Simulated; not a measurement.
`OC[SiH2]F` and `CC[SiH2]F` differ in one atom or group.

PBE0-D4/def2-TZVP geometries, multiplicity 1. Each molecule was computed in one conformer, which needn't be the lowest.

```tsv
property	`OC[SiH2]F`
LUMO energy (PBE0/def2-TZVPP) / eV	-0.03
HOMO energy (PBE0/def2-TZVPP) / eV	-7.74
size of the dipole moment (ωB97M-V/def2-TZVPP) / D	1.23
HOMO–LUMO gap (ωB97M-V/def2-TZVPP) / eV	11.76
ideal-gas entropy at 298 K and 1 bar (rigid rotor, harmonic PBE0-D4/def2-TZVP) / J/(mol·K)	314
LUMO energy (PBE/def2-TZVPP) / eV	-0.93
```

What does the change do to each property? (Best estimate.)

The calculation gave: 
```csv
property,`CC[SiH2]F`,shift
LUMO energy (PBE0/def2-TZVPP) / eV,0.46,0.49
HOMO energy (PBE0/def2-TZVPP) / eV,-8.61,-0.87
size of the dipole moment (ωB97M-V/def2-TZVPP) / D,1.73,0.50
HOMO–LUMO gap (ωB97M-V/def2-TZVPP) / eV,12.99,1.23
"ideal-gas entropy at 298 K and 1 bar (rigid rotor, harmonic PBE0-D4/def2-TZVP) / J/(mol·K)",319,5
LUMO energy (PBE/def2-TZVPP) / eV,-0.43,0.50
```

With PBE0 the HOMO falls by 0.87 eV and the LUMO rises by 0.49 eV, so the gap widens by about 1.36 eV. PBE moves the HOMO by -1.08 eV and ωB97M-V by -0.77 eV. The zero-point energy changes by 61.4 kJ/mol with +6 modes. Dipoles are sizes alone; their direction can turn.

Positive LUMOs are unbound, so they and the gaps depend on the basis.

Wall times of runs on species here (9 to 11 atoms): PBE0-D4/def2-TZVPP single point (2 runs), 3 to 3.2 s each on 2 threads; PBE0-D4/def2-TZVP vibrational analysis (2 runs), 1.7 to 2.2 min each on 2 threads, plus one NVIDIA H100 GPU for one of the runs. They ran on AMD EPYC 7R13 or Arm Neoverse V1. The hosts and some GPUs were shared with other jobs. The program was a development build.
